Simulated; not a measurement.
Consider the substitution at a C–C bond: `C[CH]([SiH3])[InH2]` + `[OH][SnH]([Cl])[Cl]` → `C[O][SnH]([Cl])[Cl]` + `[SiH3][CH2][InH2]`.

Program: an electronic-structure code. Geometries: PBE0-D4/def2-TZVP. ΔE: electronic, gas phase. CCSD(T)/CBS adds triple-zeta CCSD(T) − MP2 to the extrapolated MP2 energy (def2 sets, frozen cores). Elements past krypton have def2 core potentials. For In, Sn outer-core shells are correlated without core-valence functions, which leaves a few kJ/mol of doubt a bond. Each species was taken in one conformer, which may not be the lowest.

```tsv
species	CCSD(T)/def2-TZVPP energy (Eh)
`C[CH]([SiH3])[InH2]`	-559.97959
`[OH][SnH]([Cl])[Cl]`	-1209.55321
`C[O][SnH]([Cl])[Cl]`	-1248.77271
`[SiH3][CH2][InH2]`	-520.74692
```

Q: Work out ΔE.

A: ΔE = (-1248.77271) + (-520.74692) − (-559.97959) − (-1209.55321) = 0.01317 Eh = +34.6 kJ/mol. CCSD(T)/CBS gives +37.8 kJ/mol.

Largest T1 diagnostic among the species: 0.013.

In def2-TZVPP, CCSD(T) changes the Hartree–Fock value by +14.1 kJ/mol (the triples alone add +1.2 kJ/mol) and MP2 changes it by +19.9 kJ/mol. At CCSD(T), def2-SVP lies −10.5 kJ/mol from the extrapolated value and def2-TZVPP −3.2 kJ/mol. Leaving LDA and LC-ωPBE aside and taking each functional with its dispersion term where it has one, the values, not all of them listed here, spread over 8.2 kJ/mol, from CAM-B3LYP-D4 to PBE-QIDH. LDA lies +4.4 kJ/mol from PBE without D4.

Wall times of runs on species here (6 to 13 atoms): LC-wPBE/def2-TZVPP single point (3 runs), 3.7 to 4.4 s each on 2 to 4 threads; CCSD(T)/def2-TZVPP single point (4 runs), 5.5 s to 5.2 min each on 2 to 4 threads, plus one NVIDIA H100 GPU for one of the runs. The processor was Arm Neoverse V1 (where recorded). Some hosts and some GPUs were shared, and the program was a development build.
